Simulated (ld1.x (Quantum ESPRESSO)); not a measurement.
Results of a calculation; reference values are marked as such.
## Potentials for astatine compared

Generated with ld1.x 7.5 (TM, RRKJ, ultrasoft, PAW), atompaw 4.2 or ONCVPSP 4.0.1. The cutoff is in Ry: for ld1.x and atompaw files where the sum of valence levels is converged to 10 mRy in a Bessel basis, for ONCV files where the hardest occupied wave has 1 mHa per electron of residual kinetic energy. The error is the largest all-electron minus pseudo excitation energy over each file’s own four to seven test configurations (ionisations up to +4, promotions, holes and added fractions of an electron), all of which were solved. The labels leave out finer settings (local radius, basis sizes, second energies), which also bear on the numbers. Spin-polarised tests are not counted. The rows are a selection from randomly drawn settings: files with unsolved tests, undetermined cutoffs or missed reference levels are left out.

A true bound ghost makes a file unfit for plane-wave use even where its test errors are small: the radial tests pick states by their node count and pass the ghost by.

```csv
potential,cutoff (Ry),largest error (meV),bound ghosts
"TM semilocal, PBEsol, scalar-relativistic, rc 1.65/1.85 (sp), local s, core correction yes, reference 6s2 6p4.5",35,-260,none
"TM, PBE, scalar-relativistic, rc 1.60/1.90/1.75 (spd), local smoothed, core correction no, reference 5d10 6s2 6p5",70,-268,"s, p"
"RRKJ, PBE, scalar-relativistic, rc 1.70/1.95/1.35 (spd), local s, core correction yes, reference 5d10 6s2 6p3",90,+28,none
"TM, PBE, scalar-relativistic, rc 1.55/1.58/1.90 (spd), local s, core correction no, reference 6s2 6p4",100,+71,"p, d"
"TM, LDA (PZ), fully relativistic, rc 1.60/1.60 (sp), local s, core correction no, reference 6s2 6p4",90,+128,"p3/2, d"
```

Fill in the row for At: TM, Wu–Cohen, scalar-relativistic, rc 1.50/1.55/1.35 (spd), local s, core correction yes, reference 5d10 6s2 6p5.

cutoff 120 Ry, largest error -87 meV, bound ghosts: p.

Timing: 6 timed runs behind this took 1.6 to 1.9 s of wall time each (median 1.9 s), on one thread (processor not recorded).
